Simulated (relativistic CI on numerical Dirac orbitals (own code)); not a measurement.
Computed by Dirac-Coulomb-Breit CI, KLI orbitals optimised for each configuration, model QED (radiative potential, 1s self-energy scaled to tabulated hydrogen-like ionisation energies up to Z = 110 and extrapolated), unscaled Slater integrals (own radial code, finite nucleus).

CI space (outside the closed core [Ne]): 3s, 3p, 3d, 4s, 4p, 4d, 4f, 5s, 5p, 5d, 5f, 5g, 6s, 6p, 6d, 7s, 7p. Levels of other configurations are missing.

At this charge energies of transitions that change n are usually good to better than 1 %, and those within a shell (Δn = 0) to a few per cent.

Outline of the computed level scheme of Cn CII. Lowest level of each configuration: 3s ²S1/2 at 0.0 eV; 3p ²P°1/2 at 302.8 eV; 3d ²D3/2 at 3695.2 eV; 4s ²S1/2 at 9538.1 eV; 4p ²P°1/2 at 9659.1 eV; 4d ²D3/2 at 11029.9 eV; 4f ²F°5/2 at 11325.2 eV; 5s ²S1/2 at 13685.0 eV; 5p ²P°1/2 at 13744.2 eV.

Some strong electric-dipole decays among the lowest 15 levels: 4f ²F°5/2 → 3d ²D3/2 (1.5e+15 s⁻¹); 4f ²F°7/2 → 3d ²D5/2 (1.5e+15 s⁻¹); 4d ²D5/2 → 3p ²P°3/2 (7.4e+14 s⁻¹); 4p ²P°1/2 → 3s ²S1/2 (5.6e+14 s⁻¹); 4s ²S1/2 → 3p ²P°3/2 (5.0e+14 s⁻¹); 4d ²D3/2 → 3p ²P°1/2 (3.9e+14 s⁻¹); 5p ²P°1/2 → 3s ²S1/2 (2.9e+14 s⁻¹); 5s ²S1/2 → 3p ²P°3/2 (2.1e+14 s⁻¹).

Cost: the calculation behind this took 0.95 s on one thread (processor not recorded).
